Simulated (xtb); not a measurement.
xtb input:

```bash
xtb mol.xyz --gfn 1 --sp --chrg 0 --uhf 2
```
mol.xyz:
```
3

Hf    -0.13076756     0.10672836    -0.13064297
O      1.65195379    -0.28358828    -0.31593594
O     -0.47504576    -0.67696694     1.49172264
```

Problem. Which total energy does the run end on?

Solution. -10.36527 Eh (GFN1-xTB).
